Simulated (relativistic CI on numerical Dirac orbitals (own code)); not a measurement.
# Forbidden transitions in Es⁷⁺

Computed by Dirac-Coulomb-Breit CI, orbitals from a KLI potential per configuration, a model potential for QED, unscaled Slater integrals (own radial code, finite nucleus).

CI space (outside the closed core [Xe] 4f14 5d10): 5f6 6s2 6p6, 5f8 6s2 6p4, 5f5 6s2 6p6 6d, 5f5 6s2 6p6 7s, 5f8 6p6, 5f7 6s 6p6, 5f4 6s2 6p6 7s2, 5f5 6s2 6p6 7d. Levels of other configurations are missing.

| λ vac (Å) | Lower | Upper | Type | A (s⁻¹) | E lower (eV) | E upper (eV) |
| --- | --- | --- | --- | --- | --- | --- |
| 2276.4 | 5f6 6s2 6p6 7F_1 [2] | 5f6 6s2 6p6 5G_2 [22] | M1 | 2.10e+01 | 0.8288 | 6.2752 |
| 2400.2 | 5f6 6s2 6p6 7F_2 [3] | 5f6 6s2 6p6 5H_3 [29] | M1 | 6.00e+01 | 1.5410 | 6.7066 |
| 2635.6 | 5f6 6s2 6p6 7F_3 [4] | 5f6 6s2 6p6 5G_4 [32] | M1 | 4.98e+01 | 2.1114 | 6.8156 |
| 2698.1 | 5f6 6s2 6p6 7F_3 [4] | 5f6 6s2 6p6 5H_3 [29] | M1 | 2.32e+01 | 2.1114 | 6.7066 |
| 2922.8 | 5f6 6s2 6p6 7F_4 [5] | 5f6 6s2 6p6 5G_4 [32] | M1 | 4.34e+01 | 2.5735 | 6.8156 |
| 2932.6 | 5f6 6s2 6p6 7F_4 [5] | 5f6 6s2 6p6 5I_5 [31] | M1 | 3.40e+01 | 2.5735 | 6.8013 |
| 2977.6 | 5f6 6s2 6p6 7F_3 [4] | 5f6 6s2 6p6 5G_2 [22] | M1 | 8.69e+01 | 2.1114 | 6.2752 |
| 3064.6 | 5f6 6s2 6p6 7F_1 [2] | 5f6 6s2 6p6 5G_2 [11] | M1 | 9.24e+01 | 0.8288 | 4.8745 |
| 3097.6 | 5f6 6s2 6p6 7F_0 [6] | 5f6 6s2 6p6 5F_1 [34] | M1 | 1.29e+02 | 2.9164 | 6.9190 |
| 3136.9 | 5f6 6s2 6p6 7F_5 [7] | 5f6 6s2 6p6 5K_5 [33] | M1 | 2.37e+01 | 2.9244 | 6.8769 |
| 3190.4 | 5f6 6s2 6p6 7F_4 [5] | 5f6 6s2 6p6 5G_3 [26] | M1 | 1.78e+02 | 2.5735 | 6.4597 |
| 3198.0 | 5f6 6s2 6p6 7F_5 [7] | 5f6 6s2 6p6 5I_5 [31] | M1 | 2.49e+01 | 2.9244 | 6.8013 |
| 3241.6 | 5f6 6s2 6p6 7F_6 [8] | 5f6 6s2 6p6 5K_5 [33] | M1 | 1.99e+01 | 3.0520 | 6.8769 |
| 3244.6 | 5f6 6s2 6p6 7F_5 [7] | 5f6 6s2 6p6 5K_6 [30] | M1 | 3.39e+01 | 2.9244 | 6.7457 |
| 3356.7 | 5f6 6s2 6p6 7F_6 [8] | 5f6 6s2 6p6 5K_6 [30] | M1 | 1.89e+01 | 3.0520 | 6.7457 |
| 3468.8 | 5f6 6s2 6p6 7F_2 [3] | 5f6 6s2 6p6 5H_3 [13] | M1 | 6.76e+01 | 1.5410 | 5.1152 |
| 3558.8 | 5f6 6s2 6p6 7F_6 [8] | 5f6 6s2 6p6 5H_7 [27] | M1 | 1.87e+01 | 3.0520 | 6.5359 |
| 3719.4 | 5f6 6s2 6p6 7F_2 [3] | 5f6 6s2 6p6 5G_2 [11] | M1 | 4.70e+01 | 1.5410 | 4.8745 |
| 3788.4 | 5f6 6s2 6p6 7F_3 [4] | 5f6 6s2 6p6 5H_4 [16] | M1 | 4.25e+01 | 2.1114 | 5.3841 |
| 3797.0 | 5f6 6s2 6p6 7F_6 [8] | 5f6 6s2 6p6 5G_5 [24] | M1 | 5.28e+01 | 3.0520 | 6.3173 |
| 3820.0 | 5f6 6s2 6p6 7F_4 [5] | 5f6 6s2 6p6 5D_3 [18] | M1 | 2.75e+01 | 2.5735 | 5.8192 |
| 3886.9 | 5f6 6s2 6p6 7F_5 [7] | 5f6 6s2 6p6 5G_4 [21] | M1 | 1.80e+01 | 2.9244 | 6.1143 |
| 4127.5 | 5f6 6s2 6p6 7F_3 [4] | 5f6 6s2 6p6 5H_3 [13] | M1 | 5.99e+01 | 2.1114 | 5.1152 |
| 4232.5 | 5f6 6s2 6p6 7F_3 [4] | 5f6 6s2 6p6 5D_2 [12] | M1 | 1.41e+02 | 2.1114 | 5.0407 |
| 4411.3 | 5f6 6s2 6p6 7F_4 [5] | 5f6 6s2 6p6 5H_4 [16] | M1 | 7.48e+01 | 2.5735 | 5.3841 |
| 4571.4 | 5f6 6s2 6p6 7F_4 [5] | 5f6 6s2 6p6 5H_5 [15] | M1 | 2.30e+01 | 2.5735 | 5.2857 |
| 4617.0 | 5f6 6s2 6p6 7F_5 [7] | 5f6 6s2 6p6 5L_6 [17] | M1 | 1.15e+01 | 2.9244 | 5.6098 |
| 4847.4 | 5f6 6s2 6p6 7F_6 [8] | 5f6 6s2 6p6 5L_6 [17] | M1 | 2.78e+01 | 3.0520 | 5.6098 |
| 4938.0 | 5f6 6s2 6p6 5L_6 [10] | 5f6 6s2 6p6 5K_6 [30] | M1 | 1.35e+01 | 4.2349 | 6.7457 |
| 4961.3 | 5f6 6s2 6p6 7F_2 [3] | 5f6 6s2 6p6 5D_1 [9] | M1 | 1.93e+02 | 1.5410 | 4.0401 |
| 5250.8 | 5f6 6s2 6p6 7F_5 [7] | 5f6 6s2 6p6 5H_5 [15] | M1 | 6.78e+01 | 2.9244 | 5.2857 |
| 5431.1 | 5f6 6s2 6p6 5D_1 [9] | 5f6 6s2 6p6 5D_0 [25] | M1 | 2.89e+02 | 4.0401 | 6.3229 |
| 5550.7 | 5f6 6s2 6p6 7F_6 [8] | 5f6 6s2 6p6 5H_5 [15] | M1 | 1.46e+01 | 3.0520 | 5.2857 |
| 5582.4 | 5f6 6s2 6p6 7F_6 [8] | 5f6 6s2 6p6 5L_7 [14] | M1 | 1.45e+01 | 3.0520 | 5.2730 |
| 5939.0 | 5f6 6s2 6p6 7F_1 [2] | 5f6 6s2 6p6 7F_0 [6] | M1 | 2.61e+02 | 0.8288 | 2.9164 |
| 6064.2 | 5f6 6s2 6p6 5G_2 [11] | 5f6 6s2 6p6 5F_1 [34] | M1 | 6.69e+01 | 4.8745 | 6.9190 |
| 6767.4 | 5f6 6s2 6p6 5G_2 [11] | 5f6 6s2 6p6 5H_3 [29] | M1 | 6.26e+01 | 4.8745 | 6.7066 |
| 7791.2 | 5f6 6s2 6p6 5H_3 [13] | 5f6 6s2 6p6 5H_3 [29] | M1 | 4.26e+01 | 5.1152 | 6.7066 |
| 7792.0 | 5f6 6s2 6p6 5H_5 [15] | 5f6 6s2 6p6 5K_5 [33] | M1 | 3.65e+01 | 5.2857 | 6.8769 |
| 7965.7 | 5f6 6s2 6p6 5H_3 [13] | 5f6 6s2 6p6 5I_4 [28] | M1 | 2.62e+01 | 5.1152 | 6.6717 |
| 8305.8 | 5f6 6s2 6p6 5H_4 [16] | 5f6 6s2 6p6 5K_5 [33] | M1 | 2.97e+01 | 5.3841 | 6.8769 |
| 9017.5 | 5f6 6s2 6p6 5L_6 [10] | 5f6 6s2 6p6 5L_6 [17] | M1 | 6.39e+01 | 4.2349 | 5.6098 |
| 9817.6 | 5f6 6s2 6p6 5L_7 [14] | 5f6 6s2 6p6 5H_7 [27] | M1 | 1.65e+01 | 5.2730 | 6.5359 |
| 10482.0 | 5f6 6s2 6p6 7F_6 [8] | 5f6 6s2 6p6 5L_6 [10] | M1 | 2.43e+01 | 3.0520 | 4.2349 |
| 11942.6 | 5f6 6s2 6p6 5L_6 [10] | 5f6 6s2 6p6 5L_7 [14] | M1 | 1.97e+01 | 4.2349 | 5.2730 |

Terms are leading LS components. Brackets give the number of a level in order of energy, since labels repeat. The list gives strong lines, with weight on those to low levels, among the lowest 400 of 9712 levels, so that lines to higher ones, which can be the strongest, are missing. Levels whose partners in the same complex of configurations lie outside the list can be far off, and so can their lines. Rates are taken at the computed energies, electric ones in the length gauge.

At this charge configurations can still be misplaced by up to about 7 % of their energy. Terms inside the open d or f shell come out 10 to 20 % too wide with unscaled integrals. Levels and lines within the n = 5 or 6 shells can be off by up to 10 % or somewhat more, and those that change n by about 2 %, since core polarisation is missing.

LS names give the leading component of a level, which can be under half, so a name can repeat, a term be missing and a line seem to break the LS rules.

Run time: the run behind this took 25 s (wall time) on one thread (processor not recorded).
